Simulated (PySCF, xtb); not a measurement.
Ga(F)(OH)2(SH2) (FGaH4O2S), SMILES S.[F][Ga]([OH])[OH] (of its parts, which are bonded in the computed structure), neutral, multiplicity 1. One conformer was computed; it need not be the lowest.

Harmonic wavenumbers (cm⁻¹) from xtb 6.7.1 with GFN2-xTB at its own minimum, in rising order: 41, 93, 121, 153, 157, 180, 201, 251, 306, 430, 447, 470, 518, 559, 642, 649, 1105, 2400, 2405, 3647, 3663.

Question: What does PySCF with PBE-D3(BJ)/def2-SVP give at its own minimum? (An estimate is asked for; the answer gives what the named calculation found.)

Answer: 38, 94, 135, 159, 163, 205, 214, 227, 264, 392, 439, 606, 674, 695, 816, 840, 1154, 2536, 2609, 3733, 3738. Paired by order, the mean absolute difference is 73 cm⁻¹ and the zero-point energies are 26.4 and 28.2 kcal/mol.
